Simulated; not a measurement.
The numbers below are computed, except where a source is named.
Au3+, 76 electrons, occupied as [Xe] 4f14 5d8 (the NIST ground configuration).

Code: a radial shooting solver on a logarithmic mesh with Libxc functionals. Model: Dirac Kohn-Sham, PBEsol, spin-unpolarised, spherical densities, finite nucleus; open shells fill j = l - 1/2 first; Fermi nuclear charge, rms radius 5.4371 fm.

Energy parts (eV):
part                       energy
total                  -518001.33
kinetic                 594638.24
electron-nucleus      -1301800.43
Hartree                 198928.11
exchange-correlation     -9767.25

Orbitals (lengths in bohr, moments of r in powers of bohr):
orbital  occ.  eigenvalue (eV)       <r^4>  small-component weight
1s1/2       2        -80617.73   4.256e-07                8.99e-02
2s1/2       2        -14244.16  0.00006197                2.06e-02
2p1/2       2        -13666.41  0.00003680                2.07e-02
2p3/2       4        -11831.96  0.00005701                1.84e-02
3s1/2       2        -3389.267    0.002255                6.88e-03
3p1/2       2        -3128.303    0.001965                6.83e-03
3p3/2       4        -2723.542    0.002713                6.16e-03
3d3/2       4        -2288.164    0.001800                6.05e-03
3d5/2       6        -2201.132    0.001983                5.87e-03
4s1/2       2        -763.6510     0.05072                2.33e-03
4p1/2       2        -652.1821     0.05412                2.24e-03
4p3/2       4        -555.0177     0.07415                1.98e-03
4d3/2       4        -372.1366     0.08876                1.78e-03
4d5/2       6        -354.0372     0.09767                1.71e-03
4f5/2       6        -119.4193      0.1806                1.34e-03
4f7/2       8        -115.6040      0.1915                1.31e-03
5s1/2       2        -144.1228       1.334                5.90e-04
5p1/2       2        -107.7454       1.880                5.07e-04
5p3/2       4         -90.9369       2.709                4.30e-04
5d3/2       4         -41.6343       8.846                2.57e-04
5d5/2       4         -39.7831       10.03                2.42e-04
6s1/2       0         -33.1694       48.17                1.07e-04
6p1/2       0         -25.0533       87.95                8.05e-05
6p3/2       0         -22.8689       118.9                7.05e-05

The highest occupied level is 5d5/2 at -39.783 eV. The density falls to 0.001 e/bohr^3 at r = 3.28 bohr. The electron density at the nucleus is 2.14e+06 e/bohr^3. Summed over all electrons, <r^2> = 37.52 bohr^2, which gives a Langevin (diamagnetic) susceptibility term of -29.7 x 10^-6 cm^3/mol.

The run behind this took 0.23 s of wall time on one thread of Arm Neoverse N1. The host was shared, so the time is rough.
